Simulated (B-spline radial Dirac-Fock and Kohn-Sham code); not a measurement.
# Scattering functions of Am⁺

System: the Am⁺ ion, configuration [Rn] 5f7 7s1.

Input of the calculation (task.json; shells as n, l, electrons):

```json
{"items": [{
  "Z": 95,
  "q": 1,
  "cfg": [[1, 0, 2], [2, 0, 2], [2, 1, 6], [3, 0, 2], [3, 1, 6], [3, 2, 10], [4, 0, 2], [4, 1, 6], [4, 2, 10], [4, 3, 14], [5, 0, 2], [5, 1, 6], [5, 2, 10], [5, 3, 7], [6, 0, 2], [6, 1, 6], [7, 0, 1]],
  "A": 243,
  "rrms": 5.9048,
  "do": ["scatter"],
  "s": [0.0, 0.03, 0.04, 0.05, 0.06, 0.07, 0.09, 0.11, 0.14, 0.17, 0.22, 0.27, 0.33, 0.41, 0.51, 0.63, 0.78, 0.97, 1.2, 1.49, 1.85, 2.29, 2.84],
  "pz": [0, 0.1, 0.15, 0.22, 0.32, 0.47, 0.68, 1.0, 1.5, 2.2, 3.2, 4.7, 6.9, 10.0, 15.0, 22.0, 32.0, 47.0, 69.0, 100.0, 150.0],
  "hv_scatter": [1000, 2000, 5000, 8047.8, 10000, 100000, 200000, 1000000]
}]}
```

Launch: `python xray_run.py task.json out`

Level of theory: Dirac-Fock densities; a radial B-spline solver. f₀ is the Fourier transform of the spherical electron density, S the Waller-Hartree incoherent function, and s = sin θ/λ. The electron scattering factor follows from the Mott-Bethe formula f_e = 0.023934 Å⁻¹·(Z − f₀)/s².

```
s (Å⁻¹)      f₀       S  f_e (Å)
      0  94.000   0.000        –
   0.03  93.518   0.619   39.419
   0.04  93.154   1.062   27.616
   0.05  92.700   1.590   22.024
   0.06  92.163   2.182   18.858
   0.07  91.555   2.817   16.828
   0.09  90.157   4.161   14.311
   0.11  88.574   5.541   12.711
   0.14  85.971   7.599   11.026
   0.17  83.209   9.581    9.765
   0.22  78.492  12.637    8.163
   0.27  73.884  15.456    6.933
   0.33  68.758  18.664    5.768
   0.41  62.787  22.613    4.586
   0.51  56.566  26.959    3.537
   0.63  50.415  31.627    2.689
   0.78  44.129  36.900    2.001
   0.97  37.817  42.768    1.455
    1.2  31.857  48.649    1.049
   1.49  25.911  54.219    0.745
   1.85  20.365  59.563    0.522
   2.29  16.138  65.070    0.360
   2.84  13.331  70.773    0.242
```

f₀ starts at the number of electrons, 94, and has fallen to half at s ≈ 0.71 Å⁻¹. The sum of ⟨r²⟩ over the electrons is 74.00 bohr². For an ion f_e diverges as s goes to zero, because of the net charge.
